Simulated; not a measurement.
Reactions of `CNBC=S`.

Program: an electronic-structure code. Geometries: PBE0-D4/def2-TZVP. ΔE: electronic, gas phase. CBS: MP2 limit from def2 TZ/QZ plus the TZ coupled-cluster correction, frozen cores. This one scheme is used for every species. Functionals use def2-TZVPP. B3LYP here is the variant with VWN-RPA as its local correlation; programs differ in this. For Br outer-core shells are correlated without core-valence functions, which leaves a few kJ/mol of doubt a bond. Scalar relativity is left out up to krypton. Each species was taken in one conformer, which may not be the lowest.

```
                                   reaction  r2SCAN-D4 (kJ/mol)  MP2/CBS(def2) (kJ/mol)  B3LYP-D4 (kJ/mol)  CCSD/CBS(def2) (kJ/mol)  CCSD(T)/CBS(def2) (kJ/mol)
           `CNBC=S` + HBr → `CNBBr` + `C=S`                 -67                     -74                -64                      -72                         -71
`CNBC=S` + `C=C(O)O` → `C=C(O)OC=S` + `BNC`                  34                      50                 38                       53                          51
            `CNBC=S` + H₂S → `CNBS` + `C=S`                 -51                     -52                -47                      -50                         -49
          `CNBC=S` + `BN` → `BNBNC` + `C=S`                 -41                     -44                -43                      -47                         -46
            `CNBC=S` + H₂O → `CNBO` + `C=S`                 -98                     -91                -98                      -97                         -93
```

Largest T1 diagnostic: 0.016, for `C=S`.

Wall-clock times of runs on species here (2 to 13 atoms): PBE0-D4/def2-TZVPP single point (13 runs), 0.2 to 3.6 s each; r2SCAN-D4/def2-TZVPP single point (13 runs), 0.45 to 6 s each; PBE0-D4/def2-TZVP relaxation (13 runs), 0.6 s to 2.7 min each; PBE0-D4/def2-TZVP vibrational analysis (11 runs), 0.8 s to 2.4 min each. They ran on 2 to 4 threads of various AMD EPYC, Arm Neoverse and Intel Xeon processors (where recorded). Some hosts were shared with other jobs. The program was a development build.
